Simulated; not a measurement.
Reaction (substitution at a C–N bond): `C/N=C(/O)Cl` + `S[SiH]1CC1` → `CS[SiH]1CC1` + `N=C(O)Cl`

Program: an electronic-structure code. Geometries: PBE0-D4/def2-TZVP. ΔE: electronic, gas phase. CCSD(T)/CBS is the MP2 limit (def2-TZVPP, def2-QZVPP) plus CCSD(T) − MP2 in def2-TZVPP, frozen cores. DFT in def2-TZVPP. HSE06 is defined as in plane-wave codes. Each species was taken in one conformer, which may not be the lowest.

`C/N=C(/O)Cl`:

```xyz
9

C    -0.353    1.064    0.745
N    -0.467    0.094   -0.304
C     0.359   -0.816   -0.497
O     0.251   -1.719   -1.474
Cl    1.808   -1.132    0.419
H    -1.234    1.003    1.388
H    -0.342    2.065    0.307
H     0.543    0.938    1.361
H    -0.565   -1.497   -1.946
```

`S[SiH]1CC1`:

```xyz
10

S    -2.030   -1.419    0.120
Si   -0.187   -0.502    0.630
C     0.884    0.229   -0.678
C     0.028    1.250    0.110
H    -1.499   -2.626   -0.144
H     0.430   -0.969    1.889
H     1.957    0.277   -0.518
H     0.617    0.087   -1.720
H    -0.766    1.736   -0.447
H     0.566    1.935    0.757
```

`CS[SiH]1CC1`:

```xyz
13

C     1.797    1.077   -1.451
S     0.125    0.438   -1.772
Si   -0.151   -0.779   -0.072
C    -1.834   -0.843    0.670
C    -0.792   -0.057    1.501
H     1.819    1.668   -0.536
H     2.523    0.266   -1.389
H     2.055    1.714   -2.296
H     0.725   -1.969    0.010
H    -2.191   -1.774    1.097
H    -2.629   -0.254    0.223
H    -0.947    1.015    1.567
H    -0.499   -0.502    2.447
```

`N=C(O)Cl`:

```xyz
6

N     0.989   -0.326    0.309
C    -0.099    0.154   -0.078
O    -1.253   -0.505   -0.034
Cl   -0.351    1.739   -0.743
H     1.767    0.312    0.204
H    -1.052   -1.374    0.342
```

(1) Is it downhill or uphill in electronic energy at CCSD(T)/CBS, and by how much? (Estimate.)

(2) What do these levels give: B97M-V, r2SCANh-D4, HSE06-D4, B2PLYP, revPBE, r2SCAN0, BHLYP, RPA@PBE/def2-TZVPP, HF/def2-SVP, CCSD(T)/def2-SVP, HF/def2-TZVPP, MP2/def2-QZVPP? (An estimate is asked.)

Largest T1 diagnostic among the species: 0.013.

Results:

(1) Computed: Downhill: ΔE = -11.0 kJ/mol.

(2) Computed: B97M-V -9.7, r2SCANh-D4 -10.7, HSE06-D4 -10.3, B2PLYP -8.8, revPBE -11.8, r2SCAN0 -10.4, BHLYP -7.8, RPA@PBE/def2-TZVPP -8.7, HF/def2-SVP 3.4, CCSD(T)/def2-SVP 4.3, HF/def2-TZVPP -10.3, MP2/def2-QZVPP -11.2 kJ/mol.

At CCSD(T), def2-SVP lies +15.3 kJ/mol from the extrapolated value and def2-TZVPP +2.1 kJ/mol. Leaving LDA and LC-ωPBE aside and taking each functional with its dispersion term where it has one, the values, not all of them listed here, spread over 5.3 kJ/mol, from revPBE-D4 to CAM-B3LYP-D4. LDA lies +9.2 kJ/mol from PBE without D4.

Wall times of runs on species here (6 to 13 atoms): revPBE-D4/def2-TZVPP single point (4 runs), 2 to 3 s each; LC-wPBE/def2-TZVPP single point (4 runs), 1.8 to 3.8 s each; CCSD(T)/def2-SVP single point (4 runs), 1.4 to 6.5 s each; r2SCANh-D4/def2-TZVPP single point (4 runs), 3.5 to 8 s each; PBE0-D4/def2-TZVP relaxation (4 runs), 20 to 40 s each; PBE0-D4/def2-TZVP vibrational analysis (4 runs), 58 s to 3.4 min each. They ran on 2 to 4 threads of various Arm Neoverse and Intel Xeon processors. The hosts were shared, so the times are rough. The program was a development build.
